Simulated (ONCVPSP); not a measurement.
What one change does to a pseudopotential (Cm, ONCV)

Cm (Z = 96), optimised norm-conserving Vanderbilt (ONCV), made with ONCVPSP 4.0.1 (PBEsol, fully relativistic). Core [Xe] 4f14 5d10, reference 5f7 6s2 6p6 6d1 7s2. Waves: 6s+7s: rc 2.50 bohr, ncon 4, nbas 8, qcut 4.3 1/bohr, 2 projectors; 6p: rc 2.90 bohr, ncon 5, nbas 10, qcut 4.9 1/bohr, 1 projector; 6d: rc 3.40 bohr, ncon 5, nbas 9, qcut 3.7 1/bohr, 2 projectors, debl 1.7 Ha; 5f: rc 1.10 bohr, ncon 4, nbas 8, qcut 9.8 1/bohr, 2 projectors, debl 0.6 Ha. Local part: polynomial inside 0.80 bohr (lpopt 5, dvloc0 1 Ha). Core correction: none.

Open shells are filled in proportion to 2j + 1.

Change: p: qcut 2.9.

Cutoffs: the cutoffs (Ha) at which the residual kinetic energy of the hardest occupied pseudo-wave falls to 1 and 0.1 mHa per electron; they do not see the model core or the augmentation charge, which bear on the density cutoff. Errors are all-electron minus pseudo energies relative to the spin-unpolarised reference configuration.

Q: How do hardness, ghosts and transferability respond?

A: The potential gets neither clearly harder nor softer (195 Ha and 229 Ha → 195 Ha and 229 Ha); both files keep a bound ghost (d, p, s); of the 3 tests that both files solve, the error grows in 2 and shrinks in 0 by more than 15 % and 0.3 meV (median size 2.9 → 3.4 meV).

```csv
quantity,base,changed
"cutoff, loose",195 Ha,195 Ha
"cutoff, tight",229 Ha,229 Ha
loose cutoff by channel,"s 6.3 Ha, p 7.6 Ha, d 5.3 Ha, f 195 Ha","s 6.3 Ha, p 33 Ha, d 5.3 Ha, f 195 Ha"
bound ghosts,"s, p3/2, d5/2, p1/2, d3/2","s, p3/2, d5/2, p1/2, d3/2"
GHOST(+) flags under 300 eV,"s at 19.8 eV, f7/2 at 192.2 eV","s at 19.8 eV, f7/2 at 192.2 eV"
tests with a reliable result,3 of 4,3 of 4
"error for 5f7 6s2 6p6 6d1 7s1, meV [ΔE 7.19 eV]",-0.4,-0.5
"error for 5f7 6s2 6p6 6d1 7s0, meV [ΔE 20.00 eV]",-2.9,-3.4
"error for 5f7 6s2 6p6 6d0 7s2, meV [ΔE 5.26 eV]",-4.8,-5.6
s: phases at 2.53 bohr within 0.05 rad from the reference energy up to (Ha; the scan ends near 5),0.6,0.6
p3/2: phases at 2.94 bohr within 0.05 rad from the reference energy up to (Ha; the scan ends near 5),-0.1,0.0
p1/2: phases at 2.94 bohr within 0.05 rad from the reference energy up to (Ha; the scan ends near 5),-0.3,-0.2
d5/2: phases at 3.46 bohr within 0.05 rad from the reference energy up to (Ha; the scan ends near 5),3.5,3.5
d3/2: phases at 3.46 bohr within 0.05 rad from the reference energy up to (Ha; the scan ends near 5),3.3,3.3
f7/2: phases at 1.12 bohr within 0.05 rad from the reference energy up to (Ha; the scan ends near 5),to the end of the scan,to the end of the scan
f5/2: phases at 1.12 bohr within 0.05 rad from the reference energy up to (Ha; the scan ends near 5),to the end of the scan,to the end of the scan
```

 A true bound ghost makes a file unfit for plane-wave use even where its test errors are small: the radial tests pick states by their node count and pass the ghost by.

Two timed runs behind this needed 10 s of wall time each, on one thread (processor not recorded).
